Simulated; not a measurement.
AlMe2(k2-BH4) (C₂H₁₀AlB), relaxed as a singlet with RKS r2SCAN-D4/def2-SVP, starting from the GFN2-xTB geometry. Force threshold 0.02 eV/Å.

Start:

```tsv
atom	x (Å)	y (Å)	z (Å)
Al1	-0.112	0.048	0.113
C2	-0.315	-1.079	1.733
H3	-0.446	-0.498	2.654
H4	0.559	-1.722	1.892
H5	-1.180	-1.751	1.681
C6	-1.262	1.602	-0.333
H7	-0.763	2.308	-1.008
H8	-1.573	2.176	0.547
H9	-2.189	1.306	-0.839
B10	1.513	-0.496	-1.340
H11	2.224	-1.414	-1.144
H12	1.658	0.149	-2.316
H13	1.589	0.294	-0.323
H14	0.297	-0.921	-1.315
```

Question: Estimate the energy that the relaxation releases and the steps that it takes.

Answer: 0.09 eV, in 12 steps; 14 s on 4 threads of Arm Neoverse V2 on a shared host. The force fell under the threshold at step 4, but the optimiser went on and released 0.004 eV more. No frequencies were taken in this run, so the end may be a saddle point.

Question: Does the start keep its bonding?

Answer: By distances, no bond broke or formed. The bond that changes most is Al1–B10, from 2.25 to 2.19 Å (atoms count from 1).

Question: Predict the relaxed structure.

Answer: 
```
atom   x (Å)   y (Å)   z (Å)
 Al1  -0.134   0.040   0.115
  C2  -0.323  -1.110   1.675
  H3  -0.257  -0.532   2.613
  H4   0.447  -1.897   1.716
  H5  -1.308  -1.609   1.691
  C6  -1.257   1.557  -0.364
  H7  -0.899   2.081  -1.265
  H8  -1.310   2.298   0.453
  H9  -2.297   1.241  -0.559
 B10   1.512  -0.427  -1.253
 H11   2.246  -1.358  -1.021
 H12   1.685   0.250  -2.239
 H13   1.573   0.361  -0.241
 H14   0.320  -0.895  -1.321
```
Bond lengths: 2 × Al–C 1.95 Å; 1 × Al–B 2.19 Å; 6 × C–H 1.10 Å; 4 × B–H 1.21 to 1.28 Å.
